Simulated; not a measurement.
The uranium ion U66+, configuration [Ar] 3d8.

Method: non-relativistic Kohn-Sham, LDA (Slater exchange, Perdew-Wang correlation), spin-unpolarised, spherical densities, point nucleus; relativity is left out, which matters for an element this heavy; computed with a radial shooting solver on a logarithmic mesh with Libxc functionals.

Energy parts (eV):
| part | energy |
|---|---|
| total | -586213.65 |
| kinetic | 586138.04 |
| electron-nucleus | -1246902.62 |
| Hartree | 81467.55 |
| exchange-correlation | -6916.62 |

Orbitals (lengths in bohr, moments of r in powers of bohr; r(max) is where P^2 peaks; r(90%) holds 90 % of the orbital's charge):
orbital  occ.  eigenvalue (eV)  r(90%)   r(max)  <1/r>      <r^2>
1s          2        -104826.9  0.0292  0.01092  91.41  0.0003611
2s          2        -21730.21   0.105  0.05896  21.76   0.005497
2p          6        -21197.06  0.0930  0.04560  21.80   0.004031
3s          2        -8347.652   0.239   0.1565  8.884    0.03109
3p          6        -8105.804   0.231   0.1463  8.845    0.02813
3d          8        -7674.958   0.206   0.1133  8.763    0.02095

The highest occupied level is 3d at -7675.0 eV. The electron density at the nucleus is 5.585e+05 e/bohr^3. The density falls to 0.001 e/bohr^3 at r = 0.52 bohr. For comparison, the ionisation energy in NIST's Atomic Spectra Database is 7730 eV (theoretical). In exact Kohn-Sham theory the highest level is minus the ionisation energy; the functional's error, spin-orbit coupling or QED terms that a run lacks, the filling of open shells and the uncertainty of a tabulated value can all part the two.

Beside tabulated values, note that spin-unpolarised runs miss the spin-polarisation part of the exchange energy of open shells.

Time and hardware: the run behind this took 0.06 s (wall time) on one thread (processor not recorded).
